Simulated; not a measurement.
**A rate constant, worked out**

An elementary step of CH8OSi2, singlet (CH₈OSi₂ ([CH3][SiH]([OH])[SiH3]) → CH₆Si₂ ([CH2][SiH][SiH3]) + H₂O; Si–O, C–H broken or loosened, O–H formed or tightened). The start structure is the reactant molecule, and the electronic barrier above it is 3.152 eV by CCSD(T) at an estimated basis limit (MP2 extrapolated from triple and quadruple zeta, plus CCSD(T) − MP2 in triple zeta). Computed with an electronic-structure code (basis: def2-TZVPP and def2-QZVPP); correlated methods freeze the cores. Extrapolation: Hartree–Fock as exp(−7.88 √X), correlation as X^−2.97. Harmonic wavenumbers at PBE0-D4/def2-TZVP, in cm⁻¹:

Start: 91, 131, 159, 170, 189, 252, 411, 481, 507, 662, 705, 753, 775, 841, 859, 909, 933, 937, 949, 1273, 1444, 1448, 2162, 2206, 2216, 2225, 3043, 3125, 3136, 3915.

Saddle: 459i, 87, 124, 154, 312, 338, 428, 464, 491, 525, 609, 662, 681, 799, 828, 860, 880, 923, 935, 940, 1376, 1439, 2190, 2214, 2222, 2229, 2328, 3138, 3219, 3769.

**Question.** Work out the transition-state-theory rate constant at 700 K from these numbers alone (harmonic vibrations; rotation, path degeneracy and anharmonicity left out), and the Wigner tunnelling factor. Use 1 cm⁻¹ = 1.2398 × 10⁻⁴ eV and k_B = 8.617 × 10⁻⁵ eV/K.

**Answer.** Zero-point energies, half the sums: start 36907/2 cm⁻¹ = 2.2879 eV; saddle, real modes only, 35164/2 cm⁻¹ = 2.1799 eV.
Barrier with zero-point energy: 3.152 + 2.1799 − 2.2879 = 3.0440 eV.
k_BT = 0.06032 eV, so the barrier is 50.46 k_BT.
Vibrational partition functions from the zero-point level, ln q = −Σ ln(1 − exp(−hν/k_BT)): start 11.493, saddle 10.281.
k = (k_BT/h) exp(ln q‡ − ln q) exp(−E0/k_BT), with log₁₀(k_BT/h in s⁻¹) = 13.16: log₁₀ k = 13.16 + (-1.212 − 50.46)/2.3026 = -9.28, so k ≈ 5 × 10^(-10) s⁻¹.
Wigner factor: 1 + (hν‡/k_BT)²/24 = 1 + (0.94)²/24 = 1.04. A change of 1 kcal/mol (0.043 eV) in the barrier would change k by a factor of 2.1 at this temperature.

No T1 diagnostic of these runs exceeds 0.015.

Labels in which every atom is bracketed show which atoms are joined, not bond orders.

For scale, one of the runs: CCSD(T)/def2-TZVPP, 258 basis functions, launched by `dft run in.yaml --threads 4 --pin off --events-out ev --progress --plain --max-ram 9574MiB`. The run took 120 s on 4 CPU threads of an Arm Neoverse V2 (shared host), with 5.6 GiB of host memory at its peak.
